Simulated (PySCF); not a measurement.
C3H11B2N.
SMILES: `BCBN(C)C`

All values: wB97X-D/def2-SVPD (PySCF, non-relativistic), on one gas-phase PBE0-D3(BJ)/def2-SVP geometry that isn't relaxed in the solvent. The solvent is an IEF-PCM continuum (cavity from Bondi-type radii × 1.2), and excitations are vertical TDDFT with non-equilibrium linear response and a frozen core. The model holds no explicit solvent molecules, cavitation or dispersion.

Gas-phase singlets (H = HOMO, L = LUMO):

```json
{"state": "S1", "E (eV)": "5.614", "λ (nm)": "221", "f": "0.117", "leading configuration": "H→L 68%"}
{"state": "S2", "E (eV)": "5.873", "λ (nm)": "211", "f": "0.002", "leading configuration": "H-2→L 65%"}
{"state": "S3", "E (eV)": "6.264", "λ (nm)": "198", "f": "0.048", "leading configuration": "H-1→L 44%"}
{"state": "S4", "E (eV)": "7.125", "λ (nm)": "174", "f": "0.015", "leading configuration": "H-3→L 70%"}
{"state": "S5", "E (eV)": "7.148", "λ (nm)": "173", "f": "0.079", "leading configuration": "H→L+1 67%"}
```

Problem. How does the list change in chloroform (ε = 4.711)?

Solution. 
```json
{"state": "S1", "E (eV)": "5.476", "λ (nm)": "226", "f": "0.169", "leading configuration": "H→L 77%", "change by rank (eV)": "-0.138"}
{"state": "S2", "E (eV)": "5.879", "λ (nm)": "211", "f": "0.002", "leading configuration": "H-2→L 60%", "change by rank (eV)": "+0.006"}
{"state": "S3", "E (eV)": "6.179", "λ (nm)": "201", "f": "0.045", "leading configuration": "H-1→L 45%", "change by rank (eV)": "-0.085"}
{"state": "S4", "E (eV)": "7.081", "λ (nm)": "175", "f": "0.088", "leading configuration": "H-3→L 63%", "change by rank (eV)": "-0.044"}
{"state": "S5", "E (eV)": "7.114", "λ (nm)": "174", "f": "0.026", "leading configuration": "H→L+1 50%", "change by rank (eV)": "-0.034"}
```

Problem. The ground-state energy changes by -0.056 eV from gas to chloroform. By how much does the total energy of gas-phase S1 change?

Solution. E(S1) = E(S0) + excitation energy, so it changes by -0.056 − 0.138 = -0.194 eV: it is lowered more than the ground state, which is what a red shift means. This is the vertical state, with the slow part of the continuum still set for S0.

Problem. How do the frontier levels move from gas to chloroform?

Solution. 
```csv
orbital,gas (eV),solvent (eV),change (eV)
LUMO+2,2.31,2.30,-0.01
LUMO+1,2.09,2.17,+0.08
LUMO,0.63,0.60,-0.03
HOMO,-9.22,-9.08,+0.14
HOMO-1,-10.35,-10.35,0.00
HOMO-2,-10.71,-10.78,-0.07
HOMO-3,-11.71,-11.73,-0.02
```

The HOMO–LUMO gap goes from 9.85 to 9.68 eV.

The values belong to the conformer `[BH2:1][CH2:2][BH:3][N:4]([CH3:5])[CH3:6]`: B1–C2–B3–N4 -83°, C2–B3–N4–C5 -179°.

wB97X-D is run here without its empirical dispersion term; that term would change no orbital, density or response property at a fixed geometry.

Timing: of two timed runs behind this (TDDFT wB97X-D/def2-SVPD; inputs of 17 atoms), the shorter took 29 s of wall time and the longer 1.7 min, on one thread of Arm Neoverse V1. The hosts were shared with other jobs.
